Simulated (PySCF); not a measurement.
Species: trans-Si(OMe2)2Cl4, C₄H₁₂Cl₄O₂Si.
Bonds: Si1–O2, Si1–O11, Si1–Cl20, Si1–Cl21, Si1–Cl22, Si1–Cl23, O2–C3, O2–C4, O11–C12, O11–C13. Hydrogens: H5, H6, H7 on C3; H8, H9, H10 on C4; H14, H15, H16 on C12; H17, H18, H19 on C13.

The closed-shell ground state was solved at several levels (PySCF, density fitting, gas phase, non-relativistic). Geometry: PBE0-D3(BJ)/def2-SVP; no solvent, vibrations or thermal averaging.

| level | basis functions | total energy (Eh) | HOMO (eV) | LUMO (eV) | gap (eV) | dipole (D) |
| --- | --- | --- | --- | --- | --- | --- |
| wB97X-D/def2-SVPD | 354 | -2439.5697 | -9.15 | 1.06 | 10.21 | 0.32 |
| PBE0/pcSseg-1 | 282 | -2439.3193 | -7.33 | -0.53 | 6.80 | 0.36 |

Question: What might wB97X-D/pcSseg-1 (282 basis functions) give for the same quantities?

Answer: Total energy -2440.2918 Eh, HOMO -9.23 eV, LUMO 1.23 eV, gap 10.46 eV, dipole 0.38 D.

Question: Over all these levels, which gives the widest orbital gap and which the narrowest?

Answer: wB97X-D/pcSseg-1 (range-separated hybrid) has the widest, 10.46 eV, and PBE0/pcSseg-1 (global hybrid, 25 % exact exchange) the narrowest, 6.80 eV. The two share the basis. From the narrowest to the widest the HOMO moves by -1.90 eV and the LUMO by +1.76 eV.

Question: How far do the dipole and the HOMO energy spread over the levels?

Answer: The dipole runs from 0.32 to 0.38 D (mean 0.35 D) and the HOMO from -9.23 to -7.33 eV.

wB97X-D is run here without its empirical dispersion term; that term would change no orbital, density or response property at a fixed geometry.

Wall times with 23 atoms in the input: PBE0/pcSseg-1 NMR shielding, 91 s; wB97X-D/pcSseg-1 NMR shielding, 99 s; TDDFT wB97X-D/def2-SVPD, 2.4 min. They ran on 2 threads of Intel Xeon Platinum 8259CL. This isn't a like-for-like benchmark. The hosts were shared with other jobs.
